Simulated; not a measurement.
Stepwise reaction of `C[CH](C)[In]([CH](C)C)[CH](C)C` with hydrogen, as a gas-phase model of exchange steps in deposition or etching. ΔE in kJ/mol.

Calculated with an electronic-structure code (gas phase, PBE0-D4/def2-TZVP geometries, no zero-point term in ΔE). CCSD(T)/CBS is the MP2 limit (def2-TZVPP, def2-QZVPP) plus CCSD(T) − MP2 in def2-TZVPP, frozen cores. This one scheme is used for every species. DFT in def2-TZVPP. B3LYP here is the variant with VWN-RPA as its local correlation; programs differ in this. Elements past krypton have def2 core potentials. For In outer-core shells are correlated without core-valence functions, which leaves a few kJ/mol of doubt a bond. One conformer a species, not always the lowest.

```
step                                                                 reaction  PBE-D4  B3LYP-D4  ωB97M-V  CCSD(T)/CBS
   1  `C[CH](C)[In]([CH](C)C)[CH](C)C` + H₂ → `C[CH](C)[InH][CH](C)C` + `CCC`   -55.4     -61.9    -64.0        -51.6
   2                  `C[CH](C)[InH][CH](C)C` + H₂ → `C[CH](C)[InH2]` + `CCC`   -54.7     -61.2    -62.5        -49.6
   3                                 `C[CH](C)[InH2]` + H₂ → `[InH3]` + `CCC`   -54.9     -62.0    -64.3        -50.2
```

Problem. By hand: ΔE of the 3 steps together at CCSD(T)/CBS.

Solution. (-51.6) + (-49.6) + (-50.2) = -151.4 kJ/mol, or -50.5 kJ/mol a step.

In ΔE the steps differ by no more than 2.0 kJ/mol. All are downhill at CCSD(T)/CBS. PBE-D4 differs from CCSD(T)/CBS by -5.1 to -3.8 kJ/mol a step. Isolated molecules leave out the surface, adducts and barriers. Largest T1 diagnostic: 0.014.

Wall-clock times of runs on species here (2 to 31 atoms): PBE-D4/def2-TZVPP single point (6 runs), 0.1 to 6 s each on 2 to 11 threads, plus one NVIDIA H100 GPU for 2 of the runs; PBE0-D4/def2-TZVP vibrational analysis (4 runs), 0.15 s to 10 min each on 2 threads. The processor was AMD EPYC 7R13 (where recorded). Some hosts and some GPUs were shared, so the times are rough. The program was a development build.
